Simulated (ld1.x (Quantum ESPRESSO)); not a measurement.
# Scattering properties, RRKJ potential for praseodymium

```json
{
 "Element": "Pr",
 "Generator": "ld1.x (Quantum ESPRESSO) 7.5",
 "Type": "norm-conserving RRKJ (Kleinman–Bylander form)",
 "Functional": "PBEsol",
 "Relativity": "scalar-relativistic",
 "Frozen core": "[Kr] 4d10",
 "Valence charge": "13",
 "Reference configuration": "4f3 5s2 5p6 5d1 6s1 6p0",
 "Partial waves": "5s (bound): rc 1.95 bohr; 5p (bound): rc 2.40 bohr; 5d (bound): rc 4.00 bohr; 4f (bound): rc 0.90 bohr",
 "Local potential": "all-electron potential smoothed inside 1.90 bohr (lloc = -1)",
 "Core correction": "Bessel-smoothed model core inside 0.45 bohr",
 "rho0": "0.005"
}
```

Occupied shells without a wave of their own: 6s. They enter only through the test configuration that unscreens the potential, and ld1.x also counts them in the model core charge.

The phase is arctan(r·u′/u) with u = r·R(r), unwrapped; energies in Ry, scanned from -5 to 5 Ry. A pole is an energy at which the radial function vanishes at the test radius. The pseudo phase is shifted by a multiple of π to meet the all-electron one at the reference energy, and phase errors are pseudo minus all-electron; the curves can meet again beyond the range given. Levels narrower than the energy grid can be missing from the lists of poles.

Q: For each channel, where are the poles, and over which energies does the pseudopotential scatter like the atom?

A:

```
channel  radius (bohr)  reference energy (Ry)  poles, all-electron      poles, pseudo  unbroken range about the reference energy with phases within 0.05 rad  phase error 1 Ry above the reference energy (rad)
      s           4.33                  -2.78           0.51, 3.79   0.47, 3.01, 4.68                                                             below -0.3                                             -0.000
      p           4.33                  -1.50    -1.48, 1.13, 4.61  -1.48, 1.08, 4.00                                                              below 0.1                                             -0.001
      d           4.33                  -0.10           0.12, 2.36         0.13, 2.72                                                              below 0.7                                             +0.153
      f           4.33                  -0.02    -0.00, 1.65, 4.27  -0.00, 1.68, 4.47                                                              below 2.4                                             +0.015
```

ld1.x takes every shell without a wave as core, so the model core holds the 6s electrons as well and exchange and correlation see them twice. This cancels in the reference configuration, but the file is broken for other ones, and its errors say nothing about a proper core correction.

Phases in the p channel:

```
E (Ry)  all-electron  pseudo
 -5.00         1.464   1.464
 -4.48         1.458   1.458
 -3.96         1.450   1.450
 -3.44         1.440   1.440
 -2.92         1.427   1.427
 -2.40         1.410   1.410
 -1.88         1.379   1.379
 -1.36        -1.751  -1.751
 -0.84        -1.846  -1.846
 -0.32        -2.057  -2.060
  0.20        -3.735  -3.785
  0.72        -4.582  -4.595
  1.24        -4.736  -4.750
  1.76        -4.844  -4.877
  2.28        -5.069  -5.317
  2.80        -6.976  -7.499
  3.32        -7.662  -7.753
  3.84        -7.778  -7.835
  4.36        -7.834  -7.896
  4.88        -7.875  -7.984
```

The run behind this took 2 s on one thread (processor not recorded).
